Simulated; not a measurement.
Reactions of CH$_{8}$Al$_{2}$Ge (`[AlH2][CH]([AlH2])[GeH3]`).

Calculated with an electronic-structure code (gas phase, PBE0-D4/def2-TZVP geometries, no zero-point term in ΔE). CCSD(T)/CBS is the MP2 limit (def2-TZVPP, def2-QZVPP) plus CCSD(T) − MP2 in def2-TZVPP, frozen cores. This one scheme is used for every species. For Br, Ge outer-core shells are correlated without core-valence functions, which leaves a few kJ/mol of doubt a bond. Scalar relativity is left out up to krypton. One conformer a species, not always the lowest.

Q: Order these by ΔE at CCSD(T)/CBS, lowest first. (Estimate.)
A. `[AlH2][CH]([AlH2])[GeH3]` + `[OH][GeH3]` → `[GeH3][O][GeH3]` + `[AlH2][CH2][AlH2]`
B. `[AlH2][CH]([AlH2])[GeH3]` + `C[SiH2]C` → `C[SiH2][CH2][AlH2]` + `[AlH2][CH2][GeH3]`
C. `[AlH2][CH]([AlH2])[GeH3]` + `C=C[SiH2]S` → `C=C[SiH2][S][GeH3]` + `[AlH2][CH2][AlH2]`
D. `[AlH2][CH]([AlH2])[GeH3]` + NH₃ → `[NH2][AlH2]` + `[AlH2][CH2][GeH3]`
E. `[AlH2][CH]([AlH2])[GeH3]` + `O[SiH](O)Br` → `O[SiH](Br)[O][AlH2]` + `[AlH2][CH2][GeH3]`
F. `[AlH2][CH]([AlH2])[GeH3]` + `C[SiH2]BN` → `C[SiH2]B[NH][AlH2]` + `[AlH2][CH2][GeH3]`
G. `[AlH2][CH]([AlH2])[GeH3]` + `CCO` → `CC[O][AlH2]` + `[AlH2][CH2][GeH3]`
H. `[AlH2][CH]([AlH2])[GeH3]` + `C=CF` → `F/C=[CH]/[AlH2]` + `[AlH2][CH2][GeH3]`

A: E (-130.8 kJ/mol), G (-102.9 kJ/mol), D (-62.2 kJ/mol), C (-44.0 kJ/mol), F (-35.8 kJ/mol), A (-22.4 kJ/mol), H (+12.1 kJ/mol), B (+25.6 kJ/mol).

Largest T1 diagnostic: 0.012, for `C[SiH2]BN`.

Wall-clock times of runs on species here: PBE0-D4/def2-TZVP vibrational analysis (16 runs), 7.5 s to 3.6 min each. They ran on 2 to 4 threads of various AMD EPYC, Arm Neoverse and Intel Xeon processors (where recorded), plus one NVIDIA H100 GPU for one of the runs. Some shared hosts and GPUs; development build.
